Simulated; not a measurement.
Input (r2SCAN0/def2-TZVP):

Input:
```yaml
crystal:
  periodic: [false, false, false]
  atoms:
    - {symbol: Lu, position_ang: [-0.03571797, 0.06494287, 0.15330214]}
    - {symbol: F, position_ang: [-1.52786790, -1.18719848, -0.35040668]}
    - {symbol: F, position_ang: [0.09492039, 1.59234282, -1.14979992]}
    - {symbol: F, position_ang: [1.71472258, -0.91747144, 0.29082303]}
basis:
  gaussian:
    orbitals: def2-TZVP
hamiltonian:
  xc: {name: r2SCAN0}
total_charge: -1
magnetization: {spin_polarized: true, initial_magnetization: 1}
output: {forces: true}
```

Output:

```
WARN dft: RAYON_NUM_THREADS=1 ignored (pool sized by the plan → 1); use --threads N
Functional definition: r2SCAN0
integrals: 0.15 GiB planned
1331 factors; their error is unknown
mean field: 1.63 GiB planned
mean field evaluation 1: about -41776.2957 eV, gradient 2.4e1 eV
mean field evaluation 2: about -41774.1468 eV, gradient 5.8e1 eV
mean field evaluation 4: about -41777.2519 eV, gradient 1.5e0 eV
mean field evaluation 8: about -41777.4077 eV, gradient 2.2e-1 eV
mean field evaluation 16: about -41777.4077 eV, gradient 3.4e-5 eV
mean field -41777.40772741 eV, -1535.2914162383 hartree, gradient 3.4e-5 eV, S^2 0.750514; 0 other end points of the search recorded, 0 dependent functions left out
the calculation of the forces begins
reference -41777.40776399 eV, -1535.2914175827 hartree; 36, 35 occupied and 153, 154 virtual orbitals, 1331 factors
Total energy: -41777.40776399 eV, -1535.2914175827 hartree
Atom 0 at    -0.035718     0.064943     0.153302 Å, force     0.064790    -0.117559    -0.277656 eV/Å
Atom 1 at    -1.527868    -1.187198    -0.350407 Å, force     0.336095     0.263349     0.080902 eV/Å
Atom 2 at     0.094920     1.592343    -1.149800 Å, force    -0.021865    -0.349593     0.257200 eV/Å
Atom 3 at     1.714723    -0.917471     0.290823 Å, force    -0.379020     0.203802    -0.060446 eV/Å
Dipole moment:     0.035864    -0.065259    -0.154018 e Å
```
